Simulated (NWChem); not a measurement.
```
         SMILES          formula  geometry optimised at
-  ------------  ---------------  ---------------------
A  [Cl][Pb][Br]  PbBrCl, singlet          PBE0/def2-SVP
B       O[Se]Cl           HSeOCl          PBE0/def2-SVP
C  [Cl][Pb][Cl]   PbCl2, singlet          PBE0/def2-SVP
D  [OH][Cd][Cl]           CdHOCl          PBE0/def2-SVP
```

**Question.** Rank by vertical ionisation energy (ΔSCF), lowest first, as NWChem gives it at PBE0/def2-SVP; def2 core potentials past Kr. Flexible species stand in one conformer each, which need not be the lowest.

**Answer.** B (9.24 eV), A (9.89 eV), C (10.14 eV), D (10.35 eV)
